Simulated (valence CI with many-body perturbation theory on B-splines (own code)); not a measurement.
Fr72+: magnetic and hyperfine properties of the levels

Calculated by valence CI with perturbative core correlation (CI+MBPT): five valence electrons over a frozen Dirac-Fock core [Ne], a basis of 9 s, 9 p, 8 d, 6 f, 3 g, 1 h functions for each j, with the one-electron correlation potential Σ1, the two-electron term Σ2, the three-electron term Σ3, Breit, model QED; selected CI, second order for the rest (own B-spline code, finite nucleus).

No measured spectrum was set against this ion. As an estimate, large intervals hold to a few tenths of a per cent, small ones and those within an open d or f shell to about a per cent. Among the levels kept, up to 620 cm⁻¹ of a level comes from second order outside the variational space, and about a tenth of that is noise between levels of different J, which matters for small intervals.

A/g_I is the dipole constant over the nuclear g factor μ/I (μ in nuclear magnetons, uniformly magnetised nucleus), B/Q the quadrupole constant per barn. Both hold the static response of the core; the bare values leave it out. Large factors of s and p1/2 electrons are usually good to 5 to 10 %; those of open d and f shells near neutrality can be off by tens of per cent, and small factors of p3/2, d and f electrons come from cancelling terms and can be off by a factor of two or in sign, in half-filled shells by more. B is blank for J = 1/2, where it vanishes, and for nearly pure S terms. Energies count from the lowest level.

Levels are named by their leading jj configuration (3d3/2^4 stands for four electrons in 3d with j = 3/2), which in mixed levels can hold well under half, so a name can repeat and another be missing. Letters in brackets count levels of one name in rising energy.

```tsv
Level	E (Ry)	g	A/g_I (MHz)	A/g_I bare	B/Q (MHz/b)	B/Q bare
(3s^2 3p1/2^2 3p3/2) J=3/2	0.00	1.325	373000	371000	767000	759000
(3s^2 3p1/2^2 3d3/2) J=3/2	20.82	0.775	202000	208000	136000	140000
(3s^2 3p1/2^2 3d5/2) J=5/2	34.72	1.185	78900	83500	126000	129000
(3s^2 3p1/2 3p3/2^2) J=3/2	56.24	1.449	-440000	-429000	35200	34700
(3s^2 3p1/2 3p3/2^2) J=5/2	57.26	1.179	1200000	1180000	-1600	-1570
(3s^2 3p1/2 3p3/2^2) J=1/2	58.67	0.638	4470000	4400000		
(3s 3p1/2^2 3p3/2^2) J=5/2	73.02	1.443	2730000	2680000	103000	102000
(3s 3p1/2^2 3p3/2^2) J=3/2	75.41	1.130	-1450000	-1420000	-58200	-57200
(3s 3p1/2^2 3p3/2^2) J=1/2	75.83	1.937	1.11e+07	1.09e+07		
(3s^2 3p1/2 3p3/2 3d3/2) J=5/2 [a]	76.75	0.955	892000	883000	-62600	-59600
(3s^2 3p1/2 3p3/2 3d3/2) J=1/2 [a]	77.10	0.263	1630000	1620000		
(3s^2 3p1/2 3p3/2 3d3/2) J=3/2 [a]	77.20	0.904	897000	889000	-435000	-431000
(3s^2 3p1/2 3p3/2 3d3/2) J=7/2	77.83	1.003	884000	876000	880000	875000
(3s^2 3p1/2 3p3/2 3d3/2) J=5/2 [b]	80.63	1.137	28400	34800	810000	803000
(3s^2 3p1/2 3p3/2 3d3/2) J=1/2 [b]	81.75	1.656	3360000	3300000		
(3s^2 3p1/2 3p3/2 3d3/2) J=3/2 [b]	81.98	1.199	-443000	-428000	35900	33700
(3s^2 3p1/2 3p3/2 3d5/2) J=7/2 [a]	89.41	1.296	-284000	-274000	840000	835000
(3s^2 3p1/2 3p3/2 3d5/2) J=9/2	90.54	1.170	665000	659000	882000	876000
(3s^2 3p1/2 3p3/2 3d5/2) J=3/2 [a]	90.65	1.313	-762000	-743000	-294000	-290000
(3s^2 3p1/2 3p3/2 3d5/2) J=5/2 [a]	90.95	1.101	878000	869000	-553000	-545000
(3s^2 3p1/2 3p3/2 3d5/2) J=5/2 [b]	92.51	1.284	-286000	-276000	-6090	-4210
(3s^2 3p1/2 3p3/2 3d5/2) J=7/2 [b]	92.78	1.126	778000	770000	-49500	-46100
(3s 3p1/2^2 3p3/2 3d3/2) J=5/2 [a]	93.52	1.236	2200000	2160000	240000	236000
(3s^2 3p1/2 3p3/2 3d5/2) J=3/2 [b]	93.58	0.931	1380000	1360000	73100	73400
(3s 3p1/2^2 3p3/2 3d3/2) J=3/2 [a]	93.69	1.219	940000	931000	25200	22400
(3s^2 3p1/2 3p3/2 3d5/2) J=1/2	93.87	1.218	-1450000	-1420000		
(3s 3p1/2^2 3p3/2 3d3/2) J=1/2 [a]	93.94	2.284	6580000	6470000		
(3s 3p1/2^2 3p3/2 3d3/2) J=7/2	94.54	1.212	2050000	2020000	865000	860000
(3s 3p1/2^2 3p3/2 3d3/2) J=3/2 [b]	96.07	1.006	1250000	1240000	-380000	-375000
(3s 3p1/2^2 3p3/2 3d3/2) J=5/2 [b]	96.77	0.842	-310000	-297000	367000	366000
(3s 3p1/2^2 3p3/2 3d3/2) J=1/2 [b]	97.35	0.545	2310000	2270000		
(3s^2 3p1/2 3d3/2^2) J=5/2	99.15	0.818	427000	428000	226000	226000
(3s^2 3p1/2 3d3/2^2) J=1/2	102.94	0.632	4410000	4340000		
(3s^2 3p1/2 3d3/2^2) J=3/2	103.34	0.799	-665000	-644000	-59900	-58800
(3s 3p1/2^2 3p3/2 3d5/2) J=9/2	106.13	1.327	1590000	1570000	878000	873000
(3s 3p1/2^2 3p3/2 3d5/2) J=5/2 [a]	107.72	1.357	2400000	2360000	-420000	-415000
(3s 3p1/2^2 3p3/2 3d5/2) J=7/2 [a]	108.33	1.264	1050000	1040000	384000	382000
(3s 3p1/2^2 3p3/2 3d5/2) J=3/2 [a]	108.69	1.112	-1450000	-1420000	-424000	-419000
(3s 3p1/2^2 3p3/2 3d5/2) J=7/2 [b]	109.74	1.172	-260000	-247000	392000	392000
(3s 3p1/2^2 3p3/2 3d5/2) J=1/2	110.74	0.725	-4280000	-4190000
```

The run behind this needed 2.7 min of wall time on one thread of Arm Neoverse V2. The host was shared, so the time is rough.
